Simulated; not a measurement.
F4Se (SMILES F[Se](F)(F)F), singlet, geometry from GFN2-xTB. This geometry is nearly a square pyramid with Se at the apex, not the see-saw shape of the molecule's ground state, so the energy isn't that of the equilibrium structure.

The program was given this input:
Input:
```yaml
crystal:
  periodic: [false, false, false]
  atoms:
    - {symbol: Se, position_ang: [-0.00203224, 0.00254110, 0.35944284]}
    - {symbol: F, position_ang: [0.96817789, 1.31904607, -0.34335275]}
    - {symbol: F, position_ang: [1.32333862, -0.96859697, -0.32517209]}
    - {symbol: F, position_ang: [-0.96433922, -1.32384594, -0.33559484]}
    - {symbol: F, position_ang: [-1.31949995, 0.96379711, -0.35377550]}
basis:
  gaussian:
    orbitals: 6-31G*
hamiltonian:
  xc: pbe0
```

Task: What does this run give for the number of basis functions, total energy?

Result: 
- number of basis functions: 95
- total energy: -2799.8992 Eh
